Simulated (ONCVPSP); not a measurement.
# Before and after: ONCV potential for Fr

| Quantity | Value |
| --- | --- |
| Element | Fr (Z = 87) |
| Generator | ONCVPSP 4.0.1 |
| Type | optimised norm-conserving Vanderbilt (ONCV) |
| Functional | PBE |
| Relativity | scalar-relativistic |
| Frozen core | [Xe] 4f14 5d10 |
| Valence charge | 9 |
| Reference configuration | 6s2 6p6 7s1 |
| Partial waves | 6s+7s: rc 3.20 bohr, ncon 4, nbas 7, qcut 4.4 1/bohr, 2 projectors; 6p: rc 3.40 bohr, ncon 4, nbas 9, qcut 4.9 1/bohr, 2 projectors, debl 0.6 Ha; d scattering state at 0.45 Ha: rc 3.55 bohr, ncon 3, nbas 7, qcut 2.6 1/bohr, 2 projectors, debl 1.8 Ha; f scattering state at 0.37 Ha: rc 2.70 bohr, ncon 4, nbas 8, qcut 4.3 1/bohr, 1 projector |
| Local potential | polynomial inside 2.60 bohr (lpopt 4, dvloc0 2 Ha) |
| Core correction | none |

In the d channel the program set the typed energies aside and used 0.050, 1.850 Ha.

All-electron outer shells of the reference configuration (PBE, scalar-relativistic, ld1.x):

```json
{"shell": "6s", "level (eV)": "-28.45", "outermost node (bohr)": "0.88", "outermost maximum (bohr)": "1.58"}
{"shell": "6p", "level (eV)": "-12.21", "outermost node (bohr)": "1.01", "outermost maximum (bohr)": "1.93"}
{"shell": "7s", "level (eV)": "-2.17", "outermost node (bohr)": "2.12", "outermost maximum (bohr)": "4.58"}
```

Change: p: debl 3.6.

Cutoffs: the cutoffs (Ha) at which the residual kinetic energy of the hardest occupied pseudo-wave falls to 1 and 0.1 mHa per electron; they do not see the model core or the augmentation charge, which bear on the density cutoff. Errors are all-electron minus pseudo energies relative to the spin-unpolarised reference configuration.

What does the change do?

The potential gets neither clearly harder nor softer (5.0 Ha and 6.5 Ha → 5.0 Ha and 6.5 Ha); of the 4 tests that both files solve, the error grows in 1 and shrinks in 0 by more than 15 % and 0.3 meV (median size 0.3 → 2.6 meV); the range in which the p phases agree narrows (upper end 2.7 → 0.3); neither file shows a bound ghost.

| quantity | base | changed |
| --- | --- | --- |
| cutoff, loose | 5.0 Ha | 5.0 Ha |
| cutoff, tight | 6.5 Ha | 6.5 Ha |
| bound ghosts | none | none |
| GHOST(+) flags under 300 eV | none | none |
| error for 6s2 6p6 7s0, meV [ΔE 4.04 eV] | +0.2 | +0.2 |
| error for 6s2 6p6 7s0.5, meV [ΔE 1.53 eV] | 0.0 | 0.0 |
| error for 6s2 6p6 7s0 7p1, meV [ΔE 1.61 eV] | +0.4 | +5.0 |
| error for 6s2 6p5 7s1, meV [ΔE 16.28 eV] | -32 | -28 |
| s: phases at 3.25 bohr within 0.05 rad from the reference energy up to (Ha; the scan ends near 5) | 2.4 | 2.4 |
| p: phases at 3.45 bohr within 0.05 rad from the reference energy up to (Ha; the scan ends near 5) | 2.7 | 0.3 |
| d: phases at 3.59 bohr within 0.05 rad from the reference energy up to (Ha; the scan ends near 5) | 3.6 | 3.6 |
| f: phases at 2.75 bohr within 0.05 rad from the reference energy up to (Ha; the scan ends near 5) | 0.8 | 0.8 |

Base: The cutoffs count occupied waves only; projector 1 of the f channel, the hardest unoccupied one, needs 23 Ha at the loose tolerance. Changed file: The cutoffs count occupied waves only; projector 1 of the f channel, the hardest unoccupied one, needs 23 Ha at the loose tolerance.

Of two timed runs behind this, the shorter needed 8.6 s of wall time and the longer 8.7 s, on one thread (processor not recorded).
